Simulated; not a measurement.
Mulliken charges of C₂H₆BN (`CB1CN1`) from r2SCAN/def2-TZVPP (PBE0-D4/def2-TZVP geometry).

```json
{"atom": "C1", "x (Å)": "-1.002", "y (Å)": "0.915", "z (Å)": "-0.833", "charge (e)": "-0.219"}
{"atom": "B2", "x (Å)": "0.026", "y (Å)": "0.043", "z (Å)": "-0.071", "charge (e)": "0.099"}
{"atom": "C3", "x (Å)": "0.449", "y (Å)": "-0.948", "z (Å)": "1.064", "charge (e)": "-0.146"}
{"atom": "N4", "x (Å)": "1.303", "y (Å)": "-0.376", "z (Å)": "0.016", "charge (e)": "-0.207"}
{"atom": "H5", "x (Å)": "-1.826", "y (Å)": "0.295", "z (Å)": "-1.198", "charge (e)": "0.068"}
{"atom": "H6", "x (Å)": "-1.451", "y (Å)": "1.647", "z (Å)": "-0.156", "charge (e)": "0.068"}
{"atom": "H7", "x (Å)": "-0.568", "y (Å)": "1.449", "z (Å)": "-1.681", "charge (e)": "0.064"}
{"atom": "H8", "x (Å)": "0.632", "y (Å)": "-0.607", "z (Å)": "2.084", "charge (e)": "0.054"}
{"atom": "H9", "x (Å)": "0.245", "y (Å)": "-2.017", "z (Å)": "0.998", "charge (e)": "0.054"}
{"atom": "H10", "x (Å)": "2.274", "y (Å)": "-0.453", "z (Å)": "-0.220", "charge (e)": "0.166"}
```

Q: By hand: the dipole of these point charges (1 e Å = 4.8032 D).

A: Σ q r = (0.052, 0.028, -0.053) e Å, of length 0.079 e Å = 0.38 D.

Q: How does the dipole of the full density compare? (Best estimate.)

A: Computed: (0.127, 0.044, -0.099) e Å, 0.80 D; the point charges give 0.47 times that, at 9° from its direction.

Point charges leave out the atoms' own dipoles, such as those of lone pairs, and Mulliken's split depends on the basis, so the two needn't agree.

Wall times of runs on this molecule (10 atoms): PBE0-D4/def2-TZVPP single point, 2.8 s; PBE0-D4/def2-TZVP relaxation, 21 s; PBE0-D4/def2-TZVP vibrational analysis, 2 min. They ran on 2 threads of Arm Neoverse V1. The hosts were shared with other jobs. The program was a development build.
